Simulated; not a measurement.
`C#Cc1ccc(C#Cc2ccccc2)cc1` with charge -1, relaxed as a doublet with UKS PBE-D4/def2-SVP, starting from the PBE-D4/def2-SVP geometry of the neutral singlet. Force threshold 0.03 eV/Å.

The highest occupied level of the relaxed charge -1 doublet lies above zero (up to 0.97 eV). By energy differences its removal costs 0.82 eV (each at its own geometry, to the charge 0 singlet, at PBE0-D4/def2-TZVP). The relaxation made no stability test and no search for a lower SCF solution.

Start:

```xyz
26

C     0.7528    0.3194    6.8564
C     0.6197    0.2630    5.6387
C     0.4639    0.1968    4.2208
C     1.3932   -0.5178    3.4230
C     1.2411   -0.5824    2.0380
C     0.1545    0.0665    1.3965
C    -0.0013    0.0002   -0.0198
C    -0.1359   -0.0575   -1.2431
C    -0.2925   -0.1240   -2.6613
C    -1.0474   -1.1669   -3.2557
C    -1.1981   -1.2274   -4.6461
C    -0.6017   -0.2565   -5.4675
C     0.1483    0.7808   -4.8892
C     0.3056    0.8505   -3.5000
C    -0.7744    0.7814    2.1959
C    -0.6222    0.8461    3.5809
H     0.8696    0.3697    7.9298
H     2.2389   -1.0234    3.9112
H     1.9658   -1.1397    1.4271
H    -1.5128   -1.9248   -2.6089
H    -1.7877   -2.0417   -5.0944
H    -0.7228   -0.3077   -6.5602
H     0.6178    1.5438   -5.5288
H     0.8924    1.6607   -3.0433
H    -1.6199    1.2874    1.7079
H    -1.3467    1.4036    4.1919
```

Estimate the energy that the relaxation releases and the steps that it takes.

56.5 kJ/mol, in 13 steps; 37 s on 2 threads of AMD EPYC 7R13 on a shared host and a share (18 GiB) of an NVIDIA H100 80GB HBM3. No frequencies were taken in this run, so the end may be a saddle point.

Does the start keep its bonding and symmetry?

By distances, no bond broke or formed. The bond that changes most is C6–C7, from 1.43 to 1.40 Å (atoms count from 1). Point group C2v at the start, C2v at the end, both within 0.05 Å.

Predict the relaxed structure.


```
atom   x (Å)   y (Å)   z (Å)
  C1   0.758   0.322   6.891
  C2   0.623   0.265   5.662
  C3   0.468   0.199   4.258
  C4   1.578   0.392   3.368
  C5   1.429   0.328   1.992
  C6   0.151   0.065   1.376
  C7  -0.002  -0.001  -0.012
  C8  -0.138  -0.060  -1.254
  C9  -0.291  -0.125  -2.646
 C10  -1.567  -0.388  -3.257
 C11  -1.709  -0.451  -4.642
 C12  -0.605  -0.257  -5.503
 C13   0.657   0.003  -4.924
 C14   0.819   0.070  -3.541
 C15  -0.959  -0.129   2.277
 C16  -0.806  -0.064   3.651
 H17   0.876   0.373   7.962
 H18   2.569   0.597   3.801
 H19   2.301   0.482   1.338
 H20  -2.438  -0.541  -2.601
 H21  -2.706  -0.655  -5.070
 H22  -0.726  -0.307  -6.596
 H23   1.535   0.158  -5.574
 H24   1.810   0.273  -3.107
 H25  -1.951  -0.333   1.844
 H26  -1.677  -0.217   4.307
```
Bond lengths: 17 × C–C 1.24 to 1.44 Å; 10 × C–H 1.08 to 1.10 Å.
